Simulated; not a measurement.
C17H40Si17, a nanocrystal cut from wurtzite SiC (hydrogen-capped). Charge 0, multiplicity 1. Geometry PBE-D4/def2-SVP; atoms count from 1.

Cartesian coordinates in Å:
```
C 0.001 1.697 4.058
Si -1.601 0.703 3.952
Si -0.096 -1.918 3.281
C -1.432 -0.694 2.676
Si -3.090 -1.613 2.555
C -2.998 -2.969 1.244
Si 0.586 2.336 2.375
C -0.685 3.582 1.698
Si 2.100 -0.333 1.744
C 1.288 -2.033 1.996
C 0.771 0.893 1.139
Si -0.910 0.000 0.970
Si -1.451 2.958 0.085
C -2.214 1.234 0.314
Si 0.604 -2.661 0.339
C -0.730 -1.443 -0.270
Si -2.413 -2.329 -0.439
Si -2.953 0.621 -1.325
C -3.699 -1.107 -1.131
Si 4.284 1.280 0.216
C 3.494 -0.432 0.461
C 2.939 2.479 -0.395
Si 1.273 1.593 -0.569
C -0.070 2.795 -1.205
Si 2.788 -1.081 -1.179
C 1.981 -2.786 -0.960
C 1.465 0.144 -1.799
Si -0.222 -0.735 -1.973
Si -0.743 2.213 -2.877
C -1.534 0.518 -2.578
Si 1.273 -3.405 -2.612
C -0.049 -2.169 -3.199
Si 1.989 0.829 -3.493
C 0.676 2.054 -4.125
H -0.147 2.565 4.737
H 0.792 1.061 4.510
H -1.966 0.113 5.293
H -2.730 1.623 3.552
H 0.467 -1.465 4.607
H -0.701 -3.282 3.511
H -3.444 -2.185 3.906
H -4.185 -0.640 2.187
H -2.312 -3.768 1.597
H -4.001 -3.431 1.119
H 1.930 3.004 2.543
H -1.478 3.762 2.454
H -0.197 4.561 1.501
H 2.676 0.135 3.061
H 2.057 -2.749 2.365
H -2.510 3.920 -0.401
H -3.039 1.316 1.057
H -0.002 -4.032 0.547
H -2.251 -3.500 -1.380
H -4.003 1.596 -1.803
H -4.583 -1.069 -0.460
H -4.060 -1.449 -2.125
H 4.866 1.759 1.522
H 5.404 1.183 -0.789
H 4.267 -1.143 0.828
H 2.831 3.324 0.317
H 3.230 2.911 -1.376
H 0.399 3.796 -1.336
H 3.903 -1.184 -2.196
H 2.749 -3.506 -0.598
H -1.775 3.188 -3.394
H -1.949 0.143 -3.540
H 0.669 -4.774 -2.421
H 2.381 -3.519 -3.628
H -1.028 -2.681 -3.304
H 0.222 -1.768 -4.198
H 3.331 1.506 -3.374
H 2.165 -0.308 -4.469
H 1.133 3.052 -4.295
H 0.272 1.714 -5.102
```

Single mean-field runs in def2-SVP are fitted with def2-universal-jkfit.

Estimate the Mulliken populations of the heavy atoms from the PBE0/def2-SVP orbitals of the program.


```tsv
atom	charge (e)
C1	-0.47
Si2	0.45
Si3	0.52
C4	-0.92
Si5	0.45
C6	-0.47
Si7	0.53
C8	-0.45
Si9	0.61
C10	-0.65
C11	-0.85
Si12	0.67
Si13	0.54
C14	-0.59
Si15	0.61
C16	-0.85
Si17	0.53
Si18	0.54
C19	-0.45
Si20	0.48
C21	-0.67
C22	-0.41
Si23	0.60
C24	-0.61
Si25	0.62
C26	-0.67
C27	-0.89
Si28	0.60
Si29	0.54
C30	-0.61
Si31	0.48
C32	-0.41
Si33	0.46
C34	-0.48
```
Mulliken values depend strongly on the basis.

And the Mayer bond orders between heavy atoms (over 0.3, the first 40 of 48)?

C1–Si2 0.97 (1.89 Å); C1–Si7 0.99 (1.89 Å); Si2–C4 0.89 (1.90 Å); Si3–C4 0.88 (1.91 Å); Si3–C10 0.94 (1.89 Å); C4–Si5 0.89 (1.90 Å); C4–Si12 0.90 (1.91 Å); Si5–C6 0.97 (1.89 Å); C6–Si17 0.99 (1.89 Å); Si7–C8 0.98 (1.90 Å); Si7–C11 0.88 (1.91 Å); C8–Si13 0.97 (1.89 Å); Si9–C10 0.93 (1.90 Å); Si9–C11 0.91 (1.91 Å); Si9–C21 0.94 (1.90 Å); C10–Si15 0.93 (1.90 Å); C11–Si12 0.91 (1.91 Å); C11–Si23 0.90 (1.91 Å); Si12–C14 1.00 (1.91 Å); Si12–C16 0.91 (1.91 Å); Si13–C14 0.93 (1.90 Å); Si13–C24 0.93 (1.90 Å); C14–Si18 0.93 (1.90 Å); Si15–C16 0.91 (1.91 Å); Si15–C26 0.94 (1.90 Å); C16–Si17 0.88 (1.91 Å); C16–Si28 0.90 (1.91 Å); Si17–C19 0.98 (1.90 Å); Si18–C19 0.97 (1.89 Å); Si18–C30 0.93 (1.90 Å); Si20–C21 0.92 (1.90 Å); Si20–C22 0.95 (1.90 Å); C21–Si25 0.93 (1.90 Å); C22–Si23 1.06 (1.89 Å); Si23–C24 0.96 (1.91 Å); Si23–C27 0.89 (1.91 Å); C24–Si29 0.93 (1.89 Å); Si25–C26 0.93 (1.90 Å); Si25–C27 0.91 (1.91 Å); C26–Si31 0.92 (1.90 Å).
